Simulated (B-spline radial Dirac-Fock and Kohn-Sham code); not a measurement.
Core and valence levels of Mt⁸¹⁺

System: meitnerium as Mt⁸¹⁺, [Ar] 3d10 (predicted ground configuration); nuclear rms radius 6.0196 fm (A = 277).

Input of the calculation (task.json; shells as n, l, electrons):

```json
{"items": [{
  "Z": 109,
  "q": 81,
  "cfg": [[1, 0, 2], [2, 0, 2], [2, 1, 6], [3, 0, 2], [3, 1, 6], [3, 2, 10]],
  "A": 277,
  "rrms": 6.0196,
  "do": ["binding"]
}]}
```

Run with: `python xray_run.py task.json out`

These are calculated numbers from a radial finite-basis atomic code; the model is multi-electron Dirac-Fock with separately optimised hole states, Breit and Lamb-shift corrections added in first order. Correlation energy is missing from these numbers. Energies are counted from the vacuum level.

All terms are in eV, carry their sign (relaxation lowers the binding energy) and add up to the binding energy; ⟨r⟩ is the mean radius of the orbital in the initial state.

```tsv
subshell	−ε (Koopmans)	relaxation	Breit	QED	binding energy	⟨r⟩ (bohr)
1s	185043.1	-68.98	-879.22	-478.14	183616.8	0.010
2s	42131.0	-23.43	-122.81	-90.26	41894.5	0.042
2p1/2	41123.3	-29.86	-204.74	-17.32	40871.4	0.033
2p3/2	31758.9	-20.70	-91.32	-13.97	31633.0	0.046
3s	15387.9	-3.76	-29.57	-21.65	15333.0	0.110
3p1/2	14934.3	-4.87	-47.76	-5.04	14876.6	0.102
3p3/2	12562.1	-2.95	-20.64	-4.66	12533.9	0.123
3d3/2	11902.2	-4.54	-20.41	0.70	11878.0	0.105
3d5/2	11475.8	-3.76	-14.11	-0.22	11457.7	0.110
```

For the deepest level, K (1s), the Breit terms make up -0.479 % of the binding energy, QED -0.260 % and orbital relaxation -0.038 %.

Spin-orbit splittings: 2p 9238.4 eV, 3p 2342.7 eV, 3d 420.3 eV.

Going to the tabulated ground configuration of the next ion removes an electron from M5 (3d5/2), computed at 11457.7 eV. NIST lists 11460 ± 160 eV as the ionisation energy of this species (theoretical), +2.32 eV from the computed value, within the stated uncertainty.
